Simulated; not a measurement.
Results of a calculation; reference values are marked as such.
Ionisation of Sg, [Rn] 5f14 6d4 7s2, to Sg+, [Rn] 5f14 6d3 7s2, under several functionals. Dirac Kohn-Sham, spin-unpolarised, spherical densities, finite nucleus; open shells fill j = l - 1/2 first; a radial shooting solver on a logarithmic mesh with Libxc functionals.

[
 {"functional": "exchange-only B88", "E(Sg) (hartree)": "-40741.3919", "Exc (hartree)": "-624.5354", "IE (eV)": "7.152", "-e(HOMO) (eV)": "3.172", "<r> HOMO (bohr)": "2.324", "IE error (eV)": "-0.648"},
 {"functional": "exchange-only PBE", "E(Sg) (hartree)": "-40738.8473", "Exc (hartree)": "-621.9620", "IE (eV)": "7.146", "-e(HOMO) (eV)": "3.183", "<r> HOMO (bohr)": "2.332", "IE error (eV)": "-0.654"},
 {"functional": "B86b exchange with PBE correlation", "E(Sg) (hartree)": "-40748.0142", "Exc (hartree)": "-631.2264", "IE (eV)": "8.077", "-e(HOMO) (eV)": "4.010", "<r> HOMO (bohr)": "2.287", "IE error (eV)": "+0.277"},
 {"functional": "AM05", "E(Sg) (hartree)": "-40727.3556", "Exc (hartree)": "-610.3955", "IE (eV)": "8.078", "-e(HOMO) (eV)": "3.993", "<r> HOMO (bohr)": "2.277", "IE error (eV)": "+0.278"},
 {"functional": "OLYP", "E(Sg) (hartree)": "-40757.7357", "Exc (hartree)": "-641.2397", "IE (eV)": "7.898", "-e(HOMO) (eV)": "3.813", "<r> HOMO (bohr)": "2.271", "IE error (eV)": "+0.098"},
 {"functional": "revPBE", "E(Sg) (hartree)": "-40746.4584", "Exc (hartree)": "-629.6570", "IE (eV)": "7.994", "-e(HOMO) (eV)": "3.936", "<r> HOMO (bohr)": "2.287", "IE error (eV)": "+0.194"}
]

NIST Atomic Spectra Database: 7.8 eV (semi-empirical). Closest: OLYP. The Delta-SCF values span 0.93 eV, the total energies 30.38 hartree. The highest occupied level is 6d3/2. Spin polarisation and multiplet splitting are left out, so open shells lie too high by an amount that depends on their filling.

Beside tabulated values, note that spin-unpolarised runs miss the spin-polarisation part of the exchange energy of open shells.

Cost: 12 timed runs behind this took 0.23 to 0.24 s of wall time each (median 0.24 s), on one thread (processor not recorded).
